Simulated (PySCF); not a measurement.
# Correlation energy of Mg⁺ (magnesium, charge +1)

[Ne] 3d1, 2D determinant (an excited configuration). All numbers are calculated (PySCF 2.14, no relativity, point nucleus, in aug-cc-pCVTZ). Frozen: 1s2; 9 electrons correlated.

```
  level  correlation energy (mhartree)
   CCSD                        -260.91
    (T)                          -1.93
CCSD(T)                        -262.84
```

Diagnostics: T1 = 0.0030, D1 = 0.0093, largest double amplitude 0.017.

The outer electron is Rydberg-like, and this basis confines it to a smaller radius and binds it less than a complete one would.

Cost of the coupled-cluster step: of the order of 24 core-seconds, for 9 correlated electrons.
